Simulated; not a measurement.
Reaction (ligand exchange at the Al–N bond): `CC[NH][AlH2]` + `C[Si](O)(F)F` → `C[Si](F)(F)[O][AlH2]` + `CCN`

Program: an electronic-structure code. Geometries: PBE0-D4/def2-TZVP. ΔE: electronic, gas phase. CCSD(T)/CBS is the MP2 limit (def2-TZVPP, def2-QZVPP) plus CCSD(T) − MP2 in def2-TZVPP, frozen cores. DFT in def2-TZVPP. B3LYP here is the variant with VWN-RPA as its local correlation; programs differ in this. Each species was taken in one conformer, which may not be the lowest.

```json
{"level": "PBE-D4", "ΔE (kJ/mol)": "-55.5", "difference from CCSD(T)/CBS": "10.4"}
{"level": "r2SCAN-D4", "ΔE (kJ/mol)": "-63.2", "difference from CCSD(T)/CBS": "2.7"}
{"level": "B3LYP-D4", "ΔE (kJ/mol)": "-65.9", "difference from CCSD(T)/CBS": "0.0"}
{"level": "ωB97M-V", "ΔE (kJ/mol)": "-64.1", "difference from CCSD(T)/CBS": "1.8"}
{"level": "B2PLYP", "ΔE (kJ/mol)": "-66.5", "difference from CCSD(T)/CBS": "-0.6"}
{"level": "PBE", "ΔE (kJ/mol)": "-56.0", "difference from CCSD(T)/CBS": "9.9"}
{"level": "r2SCAN", "ΔE (kJ/mol)": "-63.2", "difference from CCSD(T)/CBS": "2.7"}
{"level": "B3LYP", "ΔE (kJ/mol)": "-66.7", "difference from CCSD(T)/CBS": "-0.8"}
{"level": "HF/def2-TZVPP", "ΔE (kJ/mol)": "-81.8", "difference from CCSD(T)/CBS": "-15.9"}
{"level": "MP2/def2-TZVPP", "ΔE (kJ/mol)": "-63.9", "difference from CCSD(T)/CBS": "2.0"}
{"level": "CCSD/def2-TZVPP", "ΔE (kJ/mol)": "-68.0", "difference from CCSD(T)/CBS": "-2.1"}
{"level": "HF/def2-QZVPP", "ΔE (kJ/mol)": "-83.6", "difference from CCSD(T)/CBS": "-17.7"}
{"level": "MP2/def2-QZVPP", "ΔE (kJ/mol)": "-65.0", "difference from CCSD(T)/CBS": "0.9"}
{"level": "SCS-MP2/def2-QZVPP", "ΔE (kJ/mol)": "-68.2", "difference from CCSD(T)/CBS": "-2.3"}
{"level": "MP2/CBS(def2)", "ΔE (kJ/mol)": "-64.8", "difference from CCSD(T)/CBS": "1.1"}
{"level": "CCSD/CBS(def2)", "ΔE (kJ/mol)": "-68.8", "difference from CCSD(T)/CBS": "-2.9"}
{"level": "CCSD(T)/CBS", "ΔE (kJ/mol)": "-65.9", "difference from CCSD(T)/CBS": "0"}
```

Largest T1 diagnostic among the species: 0.012.

From PBE to PBE0 (25 % exact exchange), in def2-TZVPP and without D4, ΔE moves by −5.4 kJ/mol. In def2-TZVPP, CCSD(T) changes the Hartree–Fock value by +16.8 kJ/mol (the triples alone add +3.0 kJ/mol) and MP2 changes it by +17.9 kJ/mol.

CCSD(T)/CBS has its own doubt, a few kJ/mol and more with outer-core shells, so smaller differences from it don't rank the levels.

Wall-clock times of runs on species here (9 to 12 atoms): PBE-D4/def2-TZVPP single point (4 runs), 1.2 to 3.9 s each; r2SCAN-D4/def2-TZVPP single point (4 runs), 2 to 8 s each; B97M-V/def2-TZVPP single point (3 runs), 3.3 to 15 s each; wB97M-V/def2-TZVPP single point (4 runs), 4.1 to 19 s each; PBE0-D4/def2-TZVP relaxation (4 runs), 7.5 to 39 s each; CCSD(T)/def2-TZVPP single point (4 runs), 19 s to 10 min each. They ran on 2 to 4 threads of various AMD EPYC and Arm Neoverse processors (where recorded). Some hosts were shared, so the times are rough. The program was a development build.
